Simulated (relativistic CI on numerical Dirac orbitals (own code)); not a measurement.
# Level scheme of Bh³⁷⁺

Computed by Dirac-Coulomb-Breit CI, separate exchange-only KLI orbitals for each configuration, a model potential for QED, unscaled Slater integrals (own radial code, finite nucleus).

CI space (outside the closed core [Kr] 4d10 4f14): 5s2 5p6 5d2, 5s2 5p6 5d 5f, 5s2 5p5 5d3, 5s2 5p6 5d 5g, 5s2 5p6 5d 6s, 5s2 5p5 5d2 5f, 5s 5p6 5d3, 5s2 5p6 5f 6s, 5s2 5p6 5d 6p, 5s2 5p5 5d2 5g, 5s 5p6 5d2 5f, 5s2 5p6 5f2, 5s2 5p5 5f3, 5s2 5p6 6s2, 5s2 5p5 5f 6s2. Double excitations out of closed p, d and f shells are left out; levels of such configurations are missing from the list, as are those of other unlisted configurations, and high levels can miss mixing partners. These lack a partner that the ground configuration has and come out too high: 5s2 5p5 5d2 5g, 5s 5p6 5d2 5f.

The lowest level is 5s2 5p6 5d2 3F_2, with 71 % of that term; Hund's rules for 5s2 5p6 5d2 give 3F with J = 2, in agreement.

```
No.  Configuration  Term  J  E (cm⁻¹)    %    Next component (%)         jj configuration (%)
  1    5s2 5p6 5d2    3F  2         0   71                 24 1D                 5d3/2^2 (99)
  2    5s2 5p6 5d2    3P  0     56687   68                 32 1S                 5d3/2^2 (99)
  3    5s2 5p6 5d2    3F  3    239817   99                                   5d3/2 5d5/2 (99)
  4    5s2 5p6 5d2    3P  2    264479   50                 28 1D             5d3/2 5d5/2 (99)
  5    5s2 5p6 5d2    3P  1    273346   99                                   5d3/2 5d5/2 (99)
  6    5s2 5p6 5d2    1G  4    274761   73                 27 3F             5d3/2 5d5/2 (99)
  7    5s2 5p6 5d2    3F  4    499890   73                 27 1G                 5d5/2^2 (99)
  8    5s2 5p6 5d2    1D  2    519646   47                 46 3P                 5d5/2^2 (99)
  9    5s2 5p6 5d2    1S  0    581902   68                 32 3P                 5d5/2^2 (99)
 10    5s2 5p5 5d3   3D°  2   1209463   28                19 5F°         5p3/2^3 5d3/2^3 (97)
 11    5s2 5p5 5d3   5D°  1   1224778   27                22 3P°         5p3/2^3 5d3/2^3 (94)
 12    5s2 5p5 5d3   5D°  0   1231691   47                46 3P°         5p3/2^3 5d3/2^3 (98)
 13    5s2 5p5 5d3   3F°  3   1242553   25                17 3G°         5p3/2^3 5d3/2^3 (98)
 14    5s2 5p5 5d3   5F°  3   1420097   37                24 5D°   5p3/2^3 5d3/2^2 5d5/2 (97)
 15    5s2 5p5 5d3   5S°  2   1436104   28                22 3P°   5p3/2^3 5d3/2^2 5d5/2 (97)
 16    5s2 5p5 5d3   5G°  4   1438577   31                23 5F°   5p3/2^3 5d3/2^2 5d5/2 (98)
 17    5s2 5p5 5d3   5D°  2   1453163   37                37 3F°   5p3/2^3 5d3/2^2 5d5/2 (96)
 18    5s2 5p5 5d3   5D°  1   1456636   40                35 3D°   5p3/2^3 5d3/2^2 5d5/2 (98)
 19    5s2 5p5 5d3   3G°  5   1463386   32                32 3H°   5p3/2^3 5d3/2^2 5d5/2 (97)
 20    5s2 5p5 5d3   3P°  0   1464155   39                38 5D°   5p3/2^3 5d3/2^2 5d5/2 (95)
 21    5s2 5p5 5d3   3G°  3   1466022   44                24 3F°   5p3/2^3 5d3/2^2 5d5/2 (97)
 22    5s2 5p5 5d3   3F°  4   1466678   30                19 3H°   5p3/2^3 5d3/2^2 5d5/2 (98)
 23    5s2 5p5 5d3   3H°  6   1468689   43                25 3I°   5p3/2^3 5d3/2^2 5d5/2 (99)
 24    5s2 5p5 5d3   3G°  4   1488846   32                23 3F°   5p3/2^3 5d3/2^2 5d5/2 (98)
 25    5s2 5p5 5d3   3D°  2   1492224   32                24 1D°   5p3/2^3 5d3/2^2 5d5/2 (97)
 26    5s2 5p5 5d3   3S°  1   1492458   33                26 3P°   5p3/2^3 5d3/2^2 5d5/2 (98)
 27    5s2 5p5 5d3   3G°  3   1496583   26                21 3F°   5p3/2^3 5d3/2^2 5d5/2 (96)
 28    5s2 5p5 5d3   3G°  5   1517151   31                31 1H°   5p3/2^3 5d3/2^2 5d5/2 (98)
 29    5s2 5p5 5d3   3F°  4   1535264   37                22 5D°   5p3/2^3 5d3/2^2 5d5/2 (96)
 30    5s2 5p5 5d3   3P°  2   1545891   33                20 3D°   5p3/2^3 5d3/2^2 5d5/2 (97)
 31    5s2 5p5 5d3   3G°  3   1553072   52                19 1F°   5p3/2^3 5d3/2^2 5d5/2 (77)
 32    5s2 5p5 5d3   3D°  3   1577730   42                16 3F°   5p3/2^3 5d3/2^2 5d5/2 (94)
 33    5s2 5p5 5d3   3F°  2   1586302   42                18 1D°   5p3/2^3 5d3/2^2 5d5/2 (80)
 34    5s2 5p5 5d3   3D°  1   1617368   36                19 3P°   5p3/2^3 5d3/2^2 5d5/2 (94)
 35    5s2 5p5 5d3   3D°  1   1635710   40                23 1P°   5p3/2^3 5d3/2^2 5d5/2 (73)
 36    5s2 5p5 5d3   5F°  4   1666154   27                26 5D°   5p3/2^3 5d3/2 5d5/2^2 (97)
 37    5s2 5p5 5d3   3D°  2   1680437   30                22 3F°   5p3/2^3 5d3/2 5d5/2^2 (97)
 38    5s2 5p5 5d3   5G°  5   1683367   42                23 5F°   5p3/2^3 5d3/2 5d5/2^2 (96)
 39    5s2 5p5 5d3   5G°  6   1697467   50                25 3I°   5p3/2^3 5d3/2 5d5/2^2 (98)
 40    5s2 5p5 5d3   5D°  3   1708034   21                19 3G°   5p3/2^3 5d3/2 5d5/2^2 (93)
 41    5s2 5p5 5d3   3D°  2   1708446   33                11 3F°   5p3/2^3 5d3/2 5d5/2^2 (93)
 42    5s2 5p5 5d3   3P°  1   1712088   62                18 5D°   5p3/2^3 5d3/2 5d5/2^2 (97)
 43    5s2 5p5 5d3   3G°  4   1713536   35                19 5D°   5p3/2^3 5d3/2 5d5/2^2 (94)
 44    5s2 5p5 5d3   3I°  7   1717843  100                        5p3/2^3 5d3/2 5d5/2^2 (100)
 45    5s2 5p5 5d3   3G°  5   1718632   37                33 3H°   5p3/2^3 5d3/2 5d5/2^2 (97)
 46    5s2 5p5 5d3   3D°  3   1723481   51                15 3F°   5p3/2^3 5d3/2 5d5/2^2 (92)
 47    5s2 5p5 5d3   3F°  4   1723578   44                24 3G°   5p3/2^3 5d3/2 5d5/2^2 (84)
 48    5s2 5p5 5d3   3G°  5   1737778   58                18 1H°   5p3/2^3 5d3/2 5d5/2^2 (90)
 49    5s2 5p5 5d3   3F°  3   1741172   36                30 3D°   5p3/2^3 5d3/2 5d5/2^2 (96)
 50    5s2 5p5 5d3   1G°  4   1746251   35                20 5D°   5p3/2^3 5d3/2 5d5/2^2 (90)
 51  5s2 5p6 5d 5f   3H°  4   1751488   61                17 1G°             5d3/2 5f5/2 (80)
 52    5s2 5p5 5d3   3H°  6   1753214   68                26 1I°  5p3/2^3 5d3/2 5d5/2^2 (100)
 53    5s2 5p5 5d3   3D°  1   1753805   57                15 1P°   5p3/2^3 5d3/2 5d5/2^2 (99)
 54    5s2 5p5 5d3   3P°  0   1757457   79                19 5D°   5p3/2^3 5d3/2 5d5/2^2 (97)
 55    5s2 5p5 5d3   1D°  2   1768062   39                38 3F°   5p3/2^3 5d3/2 5d5/2^2 (97)
 56    5s2 5p5 5d3   3G°  3   1782402   22                17 5P°   5p3/2^3 5d3/2 5d5/2^2 (84)
 57    5s2 5p5 5d3   3F°  4   1794813   46                33 3G°   5p3/2^3 5d3/2 5d5/2^2 (91)
 58    5s2 5p5 5d3   3P°  2   1800403   24                19 1D°   5p3/2^3 5d3/2 5d5/2^2 (76)
 59    5s2 5p5 5d3   3G°  5   1808263   39                33 1H°   5p3/2^3 5d3/2 5d5/2^2 (86)
 60    5s2 5p5 5d3   3P°  1   1816689   39                32 3D°   5p3/2^3 5d3/2 5d5/2^2 (95)
 61  5s2 5p6 5d 5f   3F°  2   1826453   27                26 1D°             5d3/2 5f5/2 (63)
 62    5s2 5p5 5d3   3F°  3   1830034   37                29 1F°   5p3/2^3 5d3/2 5d5/2^2 (91)
 63    5s2 5p5 5d3   3D°  2   1839184   41                17 1D°   5p3/2^3 5d3/2 5d5/2^2 (79)
 64    5s2 5p5 5d3   3F°  3   1844723   31                17 1F°   5p3/2^3 5d3/2 5d5/2^2 (75)
 65    5s2 5p5 5d3   3D°  2   1844902   43                18 1D°   5p3/2^3 5d3/2 5d5/2^2 (94)
 66    5s2 5p5 5d3   3P°  1   1855762   39                31 3D°   5p3/2^3 5d3/2 5d5/2^2 (75)
 67  5s2 5p6 5d 5f   3H°  4   1859840   25    17 5s2 5p5 5d3 1G°   5p3/2^3 5d3/2 5d5/2^2 (43)
 68    5s2 5p5 5d3   3P°  0   1861785   70  17 5s2 5p6 5d 5f 3P°   5p3/2^3 5d3/2 5d5/2^2 (81)
 69    5s2 5p5 5d3   3D°  2   1890861   36  19 5s2 5p6 5d 5f 3F°   5p3/2^3 5d3/2 5d5/2^2 (75)
 70    5s2 5p5 5d3   3S°  1   1894830   29                19 3D°   5p3/2^3 5d3/2 5d5/2^2 (82)
```

Energies count from the lowest computed level; ° marks odd parity. Filled j subshells are mostly left out of the jj labels.

The mean weight of the leading LS term, summed over parents, in these 70 levels is 44 %, and that of the leading jj configuration (from the same eigenvectors) 92 %, so jj coupling describes them better and the LS labels are nominal.

At this charge energies of transitions that change n are usually good to better than 1 %, and those within a shell (Δn = 0) to a few per cent. Terms inside the open d or f shell come out 10 to 20 % too wide with unscaled integrals.

LS names give the leading component of a level, which can be under half, so a name can repeat, a term be missing and a line seem to break the LS rules.

The run behind this took 3 s (wall time) on one thread of Arm Neoverse N1. The host was shared, so the time is rough.
